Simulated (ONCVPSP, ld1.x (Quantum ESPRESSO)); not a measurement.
Hardness and transferability of assorted potentials

Generated with ld1.x 7.5 (TM, RRKJ, ultrasoft, PAW), atompaw 4.2 or ONCVPSP 4.0.1. The cutoff is in Ry: for ld1.x and atompaw files where the sum of valence levels is converged to 10 mRy in a Bessel basis, for ONCV files where the hardest occupied wave has 1 mHa per electron of residual kinetic energy. The error is the largest all-electron minus pseudo excitation energy over each file’s own test configurations (ionisations up to +4, promotions, holes and added fractions of an electron), all of which were solved. The labels leave out finer settings (local radius, basis sizes, second energies), which also bear on the numbers. Spin-polarised tests are not counted. The rows are a selection from randomly drawn settings: files with unsolved tests, undetermined cutoffs or missed reference levels are left out.

A true bound ghost makes a file unfit for plane-wave use even where its test errors are small: the radial tests pick states by their node count and pass the ghost by.

```csv
element,potential,cutoff (Ry),largest error (meV),bound ghosts
Sr,"ONCV, PBE, scalar-relativistic, rc 1.95/1.70/1.75 (spd), local smoothed, core correction yes, reference 4s2 4p6 5s2, qcut 4.8/5.5/5.5, projectors 3/2/1",19,-3.4,none
Rh,"ONCV, revPBE, fully relativistic, rc 1.50/1.65/1.35 (spd), local smoothed, core correction yes, reference 4s2 4p6 4d8 5s1, qcut 10/10.5/8, projectors 2/2/2",62,+3.5,none
Ag,"ONCV, PBE, scalar-relativistic, rc 2.35/2.35/1.70 (spd), local smoothed, core correction no, reference 4d10 5s1, qcut 2.2/2.9/8.9, projectors 1/2/2",55,-88,s
Sb,"TM, PBEsol, scalar-relativistic, rc 1.40/2.15/2.35 (spd), local smoothed, core correction yes, reference 5s1.5 5p3.5",40,-365,none
At,"ONCV, PBE, scalar-relativistic, rc 1.10/1.30/1.80 (spd), local smoothed, core correction yes, reference 5s2 5p6 5d10 6s2 6p5, qcut 8.8/10.9/8.4, projectors 2/2/2",83,-27,none
At,"ONCV, PBEsol, scalar-relativistic, rc 1.70/2.30/1.55/1.85 (spdf), local smoothed, core correction yes, reference 5d10 6s2 6p5, qcut 3.2/3.6/12.2/6.5, projectors 1/2/2/2",66,-28,s
U,"ONCV, PBE, scalar-relativistic, rc 2.65/3.20/3.35/1.80 (spdf), local f, core correction yes, reference 5f3 6s2 6p6 6d1 7s1.75 7p0.25, qcut 5.6/4.8/5.2/11.2, projectors 2/2/3/0",83,-78,"s, p"
```

(1) Fill in the row for Mn: ONCV, PBE, scalar-relativistic, rc 1.30/0.90/1.25/1.10 (spdf), local smoothed, core correction yes, reference 3s2 3p6 3d5 4s1.75, qcut 10.9/8.7/10.4/9.8, projectors 2/1/2/2.

Answers

(1) cutoff 98 Ry, largest error -55 meV, bound ghosts: none.

Run times: 8 timed runs behind this took 1.9 to 6.6 s of wall time each (median 4.6 s), on one thread (processor not recorded).
